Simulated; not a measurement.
The program was given this input:
Input:
```yaml
crystal:
  periodic: [false, false, false]
  atoms:
    - {symbol: Br, position_ang: [1.88530000, -0.43270000, -0.15840000]}
    - {symbol: C, position_ang: [-0.00000000, -0.00000000, -0.00000000]}
    - {symbol: Br, position_ang: [-0.26770000, 1.88070000, -0.39740000]}
    - {symbol: Br, position_ang: [-0.59920000, -0.37070000, 1.80840000]}
    - {symbol: Br, position_ang: [-1.01850000, -1.07720000, -1.25260000]}
basis:
  gaussian:
    orbitals: def2-SVP
hamiltonian:
  xc: r2scan
total_charge: -1
magnetization: {spin_polarized: true, initial_magnetization: 1}
```

Q: What is the computed total energy (R2SCAN/def2-SVP)?

A: -10333.3966 Eh

Q: Estimate the <S^2> that R2SCAN/def2-SVP returns for this input.

A: 0.752

Q: Give the number of basis functions at the level R2SCAN/def2-SVP.

A: 142

A gas-phase anion may not be bound at this level; its values then depend on the basis.
